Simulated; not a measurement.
Harmonic frequencies (cm⁻¹) at PBE0-D4/def2-TZVP from the program: 150, 265, 308, 407, 486, 594, 605, 678, 795, 1099, 1134, 1303, 1616, 1738, 2164, 3567, 3586, 3704.

Each molecule was computed in one conformer, which needn't be the lowest.

**Question.** Which molecule is it?
A. `C1C[SiH2]1`
B. `OC(F)B(F)F`
C. `N=C(N)[TeH]`
D. `FC1([TeH])CO1`

**Answer.** C.

Wall times of runs on species here: PBE0-D4/def2-TZVP vibrational analysis (4 runs), 83 s to 2 min each. They ran on 2 to 4 threads of various Arm Neoverse and Intel Xeon processors. Shared hosts; development build.
